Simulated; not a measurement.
Results of a calculation; reference values are marked as such.
Species: Lr35+. Configuration: [Xe] 4f14. Code: a radial shooting solver on a logarithmic mesh with Libxc functionals. Model: scalar-relativistic Kohn-Sham, LB94 model potential, spin-polarised, spherical densities, finite nucleus; Fermi nuclear charge, rms radius 5.95 fm (estimated from 0.836 A^(1/3) + 0.57 fm).

X-ray form factor f0, the Fourier transform of the density (f0(0) = 68):

sin(theta)/lambda (1/angstrom)  f0 (electrons)
0.05                                    67.890
0.1                                     67.562
0.15                                    67.021
0.2                                     66.277
0.25                                    65.344
0.3                                     64.237
0.4                                     61.574
0.5                                     58.452
0.6                                     55.041
0.8                                     47.975
1                                       41.339
1.25                                    34.314
1.5                                     28.756
2                                       21.006

The run behind this needed 0.26 s of wall time on one thread (processor not recorded).
